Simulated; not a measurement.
A set of 12 reactions (hydrolysis), with CCSD(T)/CBS values in kJ/mol:

```tsv
reaction	ΔE
`NC(N)(O)F` + H₂O → `NC(O)(O)F` + NH₃	-6.5
`CC(C)(C)[CH2][Ga]([Cl])[Cl]` + H₂O → `[OH][Ga]([Cl])[Cl]` + `CC(C)(C)C`	-44.5
`[CH3][Ti]([CH3])([Cl])[Cl]` + H₂O → `[CH3][Ti]([OH])([Cl])[Cl]` + CH₄	-166.4
`C[SiH2][SiH2]CF` + H₂O → `O[SiH2][SiH2]CF` + CH₄	-80.7
`CN([SiH3])[SiH2]F` + H₂O → `CN([SiH3])[SiH2]O` + H–F	49.0
`C/C(F)=N/[SiH3]` + H₂O → `O/C(F)=N/[SiH3]` + CH₄	-0.8
`CC(O)[SiH2]O` + H₂O → `O[SiH2]C(O)O` + CH₄	16.0
`C[NH][GeH2][NH2]` + H₂O → `[NH2][GeH2][OH]` + CH₃NH₂	-16.7
`[CH3][Zr]([CH3])([CH3])[F]` + H₂O → `[CH3][Zr]([CH3])([CH3])[OH]` + H–F	47.6
`N[Si]([SiH3])(Cl)Cl` + H₂O → `O[Si]([SiH3])(Cl)Cl` + NH₃	-42.0
`[F][Zr]([F])([F])[SeH]` + H₂O → `[OH][Zr]([F])([F])[F]` + H₂Se	-35.4
`F/C(Br)=C\Br` + H₂O → `O/C(F)=C\Br` + HBr	-20.5
```

Isolated molecules relaxed with PBE0-D4/def2-TZVP; ΔE leaves out vibrations. CBS: MP2 limit from def2 TZ/QZ plus the TZ coupled-cluster correction, frozen cores. This one scheme is used for every species. Double bonds are as drawn, so ΔE can hold a change between cis and trans. DFT in def2-TZVPP. B3LYP here is the variant with VWN-RPA as its local correlation; programs differ in this. def2 core potentials past Kr. For Br, Ga, Ge, Se, Ti, Zr outer-core shells are correlated without core-valence functions, which leaves a few kJ/mol of doubt a bond. Scalar relativity is left out up to krypton. One conformer a species, not always the lowest.

Task: Give the mean, mean absolute and largest difference (level minus CCSD(T)/CBS, kJ/mol) for: B3LYP-D4, ωB97X-V, B2PLYP, PBE, r2SCAN, PBE0, B3LYP, HF/def2-TZVPP, MP2/def2-TZVPP, SCS-MP2/def2-TZVPP, CCSD/def2-TZVPP, MP2/def2-QZVPP, SCS-MP2/def2-QZVPP, CCSD/CBS(def2). (An estimate is asked.)

Result: Computed: 
```tsv
level	mean	mean absolute	largest
B3LYP-D4	-5.7	6.9	-12.1
ωB97X-V	-7.1	8.5	-14.3
B2PLYP	-7.9	9.1	-19.7
PBE	-5.5	7.7	-15.6
r2SCAN	-7.6	9.8	-18.9
PBE0	-5.3	6.9	-16.1
B3LYP	-9.7	12.1	-24.0
HF/def2-TZVPP	-14.7	17.0	-39.5
MP2/def2-TZVPP	-2.1	2.6	-5.7
SCS-MP2/def2-TZVPP	-4.5	4.6	-13.7
CCSD/def2-TZVPP	-4.7	4.7	-12.1
MP2/def2-QZVPP	0.3	2.0	6.0
SCS-MP2/def2-QZVPP	-2.3	3.0	-10.1
CCSD/CBS(def2)	-0.9	1.8	-3.9
```

The largest T1 diagnostic in the set is 0.022, for `[CH3][Ti]([OH])([Cl])[Cl]` (customary mark 0.02).

CCSD(T)/CBS is a level of theory with its own doubt, and the functionals carry their triple-zeta basis error, so these figures describe this set and don't rank the functionals.

Wall-clock times of runs on species here (2 to 19 atoms): PBE0-D4/def2-TZVPP single point (32 runs), 0.15 to 15 s each on 2 to 4 threads, plus one NVIDIA H100 GPU for 4 of the runs; CCSD(T)/def2-QZVPP single point (6 runs), 0.75 to 10 s each on 2 threads; PBE0-D4/def2-TZVP relaxation (32 runs), 0.76 s to 5.5 min each on 2 to 4 threads, plus one NVIDIA H100 GPU for 4 of the runs; PBE0-D4/def2-TZVP vibrational analysis (26 runs), 0.8 s to 8.1 min each on 2 to 4 threads, plus one NVIDIA H100 GPU for one of the runs. They ran on various AMD EPYC, Arm Neoverse and Intel Xeon processors (where recorded). Some hosts and some GPUs were shared with other jobs. The program was a development build.
